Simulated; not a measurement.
Reaction (formal exchange of groups at a C–F bond): `CC(=N)F` + `C[SiH3]` → `CC(=N)C[SiH3]` + H–F

Program: an electronic-structure code. Geometries: PBE0-D4/def2-TZVP. ΔE: electronic, gas phase. CCSD(T)/CBS adds triple-zeta CCSD(T) − MP2 to the extrapolated MP2 energy (def2 sets, frozen cores). This one scheme is used for every species. DFT in def2-TZVPP. B3LYP here is the variant with VWN-RPA as its local correlation; programs differ in this. One conformer a species, not always the lowest.

`CC(=N)F`:

```xyz
8

C     0.822   -0.019    0.128
C    -0.593   -0.264   -0.261
N    -1.641    0.379   -0.049
F    -0.698   -1.399   -0.967
H     0.919    0.902    0.701
H     1.191   -0.857    0.723
H     1.444    0.043   -0.767
H    -1.444    1.215    0.492
```

`C[SiH3]`:

Cartesian coordinates in Å:
```
C 0.716 -0.605 -0.309
Si -0.641 0.542 0.276
H 1.699 -0.207 -0.049
H 0.677 -0.732 -1.393
H 0.616 -1.591 0.152
H -0.583 0.715 1.753
H -1.980 -0.004 -0.077
H -0.504 1.883 -0.355
```

`CC(=N)C[SiH3]`:

```xyz
14

C    -0.422   -0.062   -1.697
C    -0.817    0.286   -0.291
N    -1.979    0.145    0.199
C     0.275    0.819    0.584
Si    1.216   -0.566    1.454
H    -1.241   -0.540   -2.236
H     0.444   -0.730   -1.704
H    -0.127    0.843   -2.237
H    -2.617   -0.247   -0.493
H    -0.159    1.453    1.360
H     0.994    1.409    0.007
H     0.316   -1.295    2.381
H     1.761   -1.526    0.455
H     2.354    0.010    2.219
```

H–F:

Z-matrix (Å, degrees):
```
F
H 1 0.920
```

```json
{"level": "PBE-D4", "ΔE (kJ/mol)": "4.7", "difference from CCSD(T)/CBS": "16.6"}
{"level": "r2SCAN-D4", "ΔE (kJ/mol)": "11.4", "difference from CCSD(T)/CBS": "23.3"}
{"level": "B3LYP-D4", "ΔE (kJ/mol)": "4.5", "difference from CCSD(T)/CBS": "16.4"}
{"level": "ωB97X-V", "ΔE (kJ/mol)": "7.8", "difference from CCSD(T)/CBS": "19.7"}
{"level": "ωB97M-V", "ΔE (kJ/mol)": "5.3", "difference from CCSD(T)/CBS": "17.2"}
{"level": "PBE", "ΔE (kJ/mol)": "13.6", "difference from CCSD(T)/CBS": "25.5"}
{"level": "PBE0", "ΔE (kJ/mol)": "8.9", "difference from CCSD(T)/CBS": "20.8"}
{"level": "B3LYP", "ΔE (kJ/mol)": "18.5", "difference from CCSD(T)/CBS": "30.4"}
{"level": "MP2/def2-TZVPP", "ΔE (kJ/mol)": "-15.4", "difference from CCSD(T)/CBS": "-3.5"}
{"level": "CCSD/def2-TZVPP", "ΔE (kJ/mol)": "-3.8", "difference from CCSD(T)/CBS": "8.1"}
{"level": "CCSD(T)/def2-TZVPP", "ΔE (kJ/mol)": "-6.5", "difference from CCSD(T)/CBS": "5.4"}
{"level": "HF/def2-QZVPP", "ΔE (kJ/mol)": "20.8", "difference from CCSD(T)/CBS": "32.7"}
{"level": "MP2/def2-QZVPP", "ΔE (kJ/mol)": "-18.5", "difference from CCSD(T)/CBS": "-6.6"}
{"level": "SCS-MP2/def2-QZVPP", "ΔE (kJ/mol)": "-10.6", "difference from CCSD(T)/CBS": "1.3"}
{"level": "HF/CBS(def2)", "ΔE (kJ/mol)": "20.7", "difference from CCSD(T)/CBS": "32.6"}
{"level": "MP2/CBS(def2)", "ΔE (kJ/mol)": "-20.7", "difference from CCSD(T)/CBS": "-8.8"}
{"level": "CCSD(T)/CBS", "ΔE (kJ/mol)": "-11.9", "difference from CCSD(T)/CBS": "0"}
```

Largest T1 diagnostic among the species: 0.012.

In def2-TZVPP, CCSD(T) changes the Hartree–Fock value by −27.6 kJ/mol (the triples alone add −2.8 kJ/mol) and MP2 changes it by −36.5 kJ/mol. The D4 term adds −14.0 kJ/mol with B3LYP and −7.9 kJ/mol with PBE0; it sums over pairs of atoms, weighted by their polarisabilities, and B3LYP, whose exchange is more repulsive, gets the larger term.

CCSD(T)/CBS has its own doubt, a few kJ/mol and more with outer-core shells, so smaller differences from it don't rank the levels.

Wall times of runs on species here (2 to 14 atoms): CCSD(T)/def2-QZVPP single point, 0.75 s on 2 threads; PBE0-D4/def2-TZVPP single point (4 runs), 0.15 to 5.5 s each on 2 to 4 threads; B97M-V/def2-TZVPP single point (3 runs), 0.45 to 9 s each on 2 to 4 threads; wB97M-V/def2-TZVPP single point (4 runs), 0.55 to 18 s each on 2 to 4 threads; PBE0-D4/def2-TZVP vibrational analysis (3 runs), 1.2 to 87 s each on 2 to 4 threads; MP2/def2-QZVPP single point (2 runs), 17 to 54 s each on 2 to 4 threads. They ran on Arm Neoverse V1 or Arm Neoverse V2 (where recorded). Some hosts were shared, so the times are rough. The program was a development build.
